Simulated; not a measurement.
Reaction (ligand exchange at a Ge–C bond): `F[C](F)(F)[Ge]([Cl])([Cl])[C](F)(F)F` + HCl → `F[C](F)(F)[Ge]([Cl])([Cl])[Cl]` + `FC(F)F`

Computed with an electronic-structure code on PBE0-D4/def2-TZVP structures; ΔE is electronic, products minus reactants. CCSD(T)/CBS is the MP2 limit (def2-TZVPP, def2-QZVPP) plus CCSD(T) − MP2 in def2-TZVPP, frozen cores. This one scheme is used for every species. Functionals use def2-TZVPP. For Ge outer-core shells are correlated without core-valence functions, which leaves a few kJ/mol of doubt a bond. Scalar relativity is left out up to krypton.

Is it downhill or uphill in electronic energy at CCSD(T)/CBS, and by how much? (Estimate.)

Computed: Downhill: ΔE = -122.0 kJ/mol.

What do these levels give: LDA (SPW92), BLYP-D4, ωB97M-V, CAM-B3LYP, MP2/def2-QZVPP, HF/CBS(def2)? (An estimate is asked.)

The program gave: LDA (SPW92) -107.8, BLYP-D4 -111.5, ωB97M-V -118.5, CAM-B3LYP -122.0, MP2/def2-QZVPP -128.5, HF/CBS(def2) -148.8 kJ/mol.

What do rigid-rotor, harmonic-oscillator terms from PBE0-D4/def2-TZVP frequencies (298.15 K, 1 bar) make of the CCSD(T)/CBS value? (Best estimate.)

Computed: ΔZPE = +15.5 kJ/mol, ΔH = -111.0 kJ/mol, ΔS = 1 J/(mol·K), ΔG = -111.5 kJ/mol. Modes under 50 cm⁻¹ make the entropy rough.

Largest T1 diagnostic among the species: 0.012.

From BLYP to BHLYP (50 % exact exchange), in def2-TZVPP and without D4, ΔE moves by −16.6 kJ/mol. The D4 term adds +4.3 kJ/mol with B3LYP and +2.9 kJ/mol with PBE0; it sums over pairs of atoms, weighted by their polarisabilities, and B3LYP, whose exchange is more repulsive, gets the larger term.

B3LYP here is the variant with VWN-RPA as its local correlation; programs differ in this.

Wall times of runs on species here (2 to 11 atoms): BLYP-D4/def2-TZVPP single point (4 runs), 0.2 to 11 s each on 2 to 4 threads, plus one NVIDIA H100 GPU for 2 of the runs; PBE0-D4/def2-TZVP vibrational analysis (4 runs), 1.5 s to 2 min each on 2 to 4 threads, plus one NVIDIA H100 GPU for 2 of the runs. They ran on AMD EPYC 7R13 or Arm Neoverse V2 (where recorded). Some hosts and some GPUs were shared with other jobs. The program was a development build.
